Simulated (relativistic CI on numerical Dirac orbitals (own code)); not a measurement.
Rg⁸¹⁺: q coefficients and field-shift factors

Computed by Dirac-Coulomb-Breit CI, KLI orbitals optimised for each configuration, derivatives by finite differences, unscaled Slater integrals, QED left out (own radial code, finite nucleus).

CI space (outside the closed core [Ar] 3d10): 4s2, 4s 4p, 4p2, 4s 4d, 4s 4f, 4d2, 4f2, 4p 4d. Levels of other configurations are missing.

With x = (α/α₀)² − 1 an excitation energy changes as ω = ω₀ + qx; K = 2q/ω₀ is the relative enhancement. Terms are leading LS components, so labels can repeat. The field-shift factor is F = δν/δ⟨r²⟩ for the transition from the lowest level.

Lowest level 4s2 1S_0.

```tsv
Level	ω₀ (cm⁻¹)	q (cm⁻¹)	K	F (GHz/fm²)
4s 4p 3P°_0	1529240	319000	0.417	-82100
4s 4p 3P°_1	1654489	354500	0.429	-82400
4p2 3P_0	3456218	741900	0.429	-165000
4s 4p 3P°_2	8980541	1.315e+07	2.93	-106000
4s 4p 1P°_1	9215494	1.31e+07	2.84	-105000
4p2 3P_1	10794974	1.35e+07	2.5	-189000
4p2 1D_2	10809868	1.348e+07	2.49	-185000
4s 4d 3D_1	11394486	1.337e+07	2.35	-105000
4s 4d 3D_2	11482912	1.338e+07	2.33	-109000
4s 4d 3D_3	12735244	1.482e+07	2.33	-105000
4s 4d 1D_2	12857570	1.482e+07	2.31	-106000
4p 4d 3F°_2	13000771	1.373e+07	2.11	-188000
4p 4d 3D°_1	13266861	1.374e+07	2.07	-188000
4p 4d 3P°_2	14487473	1.519e+07	2.1	-188000
4p 4d 3F°_3	14497982	1.518e+07	2.09	-186000
4s 4f 3F°_2	15139016	1.477e+07	1.95	-104000
4s 4f 3F°_3	15165950	1.48e+07	1.95	-105000
4s 4f 3F°_4	15561672	1.519e+07	1.95	-104000
4s 4f 1F°_3	15638974	1.522e+07	1.95	-106000
4p2 3P_2	18268305	2.626e+07	2.88	-212000
4p2 1S_0	18394114	2.627e+07	2.86	-212000
4p 4d 3D°_2	20556172	2.652e+07	2.58	-211000
4p 4d 3P°_0	20604684	2.652e+07	2.57	-211000
```

At this charge energies of transitions that change n are usually good to better than 1 %, and those within a shell (Δn = 0) to a few per cent.
